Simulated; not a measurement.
Reactions of `C[Se][Ga]([Cl])[Cl]`.

Computed with an electronic-structure code on PBE0-D4/def2-TZVP structures; ΔE is electronic, products minus reactants. CBS: MP2 limit from def2 TZ/QZ plus the TZ coupled-cluster correction, frozen cores. This one scheme is used for every species. Triplets are unrestricted, without spin–orbit coupling. For Ga, Se outer-core shells are correlated without core-valence functions, which leaves a few kJ/mol of doubt a bond. Scalar relativity is left out up to krypton. Each species was taken in one conformer, which may not be the lowest.

**Question.** Order these by ΔE at CCSD(T)/CBS, lowest first. (Estimate.)
A. `C[Se][Ga]([Cl])[Cl]` + H₂ → `C[Se][GaH][Cl]` + HCl
B. `C[Se][Ga]([Cl])[Cl]` + `C[SeH]` → `C[Se][Se]C` + `[Cl][GaH][Cl]`
C. `C[Se][Ga]([Cl])[Cl]` + `[GaH3]` → `C[Se][GaH2]` + `[Cl][GaH][Cl]`
D. `C[Se][Ga]([Cl])[Cl]` + H₂S → `[SH][Ga]([Cl])[Cl]` + `C[SeH]`
E. `C[Se][Ga]([Cl])[Cl]` + `CCNCC` → `CC[N](CC)[Ga]([Cl])[Cl]` + `C[SeH]`
F. `C[Se][Ga]([Cl])[Cl]` + H₂ → `[Cl][Ga]([Cl])[SeH]` + CH₄
G. `C[Se][Ga]([Cl])[Cl]` → `[CH2]` (triplet) + `[Cl][Ga]([Cl])[SeH]`

**Answer.** F (-16.9 kcal/mol), C (-3.8 kcal/mol), D (+4.6 kcal/mol), E (+12.8 kcal/mol), B (+19.2 kcal/mol), A (+22.1 kcal/mol), G (+103.3 kcal/mol).

Largest T1 diagnostic: 0.013, for `[GaH3]`.

Wall-clock times of runs on species here: PBE0-D4/def2-TZVP vibrational analysis (15 runs), 0.15 s to 4.7 min each. They ran on 2 to 4 threads of various AMD EPYC, Arm Neoverse and Intel Xeon processors (where recorded), plus one NVIDIA H100 GPU for one of the runs. Some shared hosts and GPUs; development build.
